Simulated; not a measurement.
```yaml
crystal:
  periodic: [false, false, false]
  atoms:
    - {symbol: P, position_ang: [1.383349, -2.319010, 0.036922]}
    - {symbol: P, position_ang: [0.537730, 0.909708, -1.347918]}
    - {symbol: P, position_ang: [-1.422683, 1.065021, -0.196650]}
    - {symbol: Se, position_ang: [1.805698, 1.177394, 0.602929]}
    - {symbol: Se, position_ang: [-3.032440, 1.793451, -1.335419]}
    - {symbol: Se, position_ang: [-0.721424, 2.389248, 1.403317]}
    - {symbol: Se, position_ang: [-0.250262, -1.797563, 1.648031]}
    - {symbol: Se, position_ang: [-2.072602, -1.041256, 0.431470]}
    - {symbol: Se, position_ang: [3.024074, -0.900045, 0.654052]}
    - {symbol: Se, position_ang: [0.748560, -1.276939, -1.896745]}
basis:
  gaussian: {orbitals: def2-TZVP, initial_orbitals: start.molden}
magnetization: {spin_polarized: true, initial_magnetization: 1}
hamiltonian: {xc: pbe0, dispersion: d4}
scf: {omitted_lower_state_checks: [starts]}
output: {orbitals: {seedname: orbitals}}
```

The file start.molden holds the orbitals of an earlier run on this structure, at another level or in another basis.

```sh
$ dft run in.yaml --threads 6 --pin off --events-out ev --progress --plain --max-ram 7833MiB
```

**Question.** Does this run fit into the memory that it is given?

**Answer.** No. It has 447 basis functions, and the program plans for 11 GiB where 8 GiB are given.

Time and hardware: the PBE0-D4/def2-TZVP single point behind this (10 atoms in its input) lasted 12 s of wall time on 6 threads of Intel Xeon at 2.5 GHz. The host was shared, so the time is rough. The program was a development build.
